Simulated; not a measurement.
Values are calculated unless marked as measured or tabulated.
Initial-state core-level shifts of the mendelevium ion Md2+ when its valence configuration changes from [Rn] 5f13. Level of theory: scalar-relativistic Kohn-Sham, PBE, spin-polarised, spherical densities, finite nucleus; open shells are filled with parallel spins first (spin-orbit coupling, left out, can overturn this in heavy ions); Fermi nuclear charge, rms radius 5.89 fm (estimated from 0.836 A^(1/3) + 0.57 fm) (a radial shooting solver on a logarithmic mesh with Libxc functionals). Shifts are changes of the shell-averaged eigenvalues in eV (positive: less bound); the change of the density at the nucleus, which sets a Mossbauer isomer shift, is in e/bohr^3, on a base of 1.496e+07.

valence                3s       3p       4d       5p  density at nucleus
5f12.5 7s0.5       -3.773   -3.774   -3.755   -3.682                +323
5f11 7s2          -16.303  -16.306  -16.170  -15.718               +1517
5f12.5 6d0.5       -3.042   -3.043   -3.024   -2.943                 +84
5f12.5 7p0.5       -4.646   -4.647   -4.630   -4.560                 +90
5f11.5 6d0.5 7p1  -12.737  -12.739  -12.659  -12.359                +286
5f11.5 7s1.5      -11.943  -11.946  -11.860  -11.562               +1081
5f11.5 6d1.5       -9.349   -9.352   -9.271   -8.959                +270
5f11 6d2          -12.611  -12.616  -12.490  -12.026                +371
5f12 7s1           -7.747   -7.748   -7.701   -7.530                +686

Cost: 10 timed runs behind this took 0.54 to 0.61 s of wall time each (median 0.57 s), on one thread (processor not recorded).
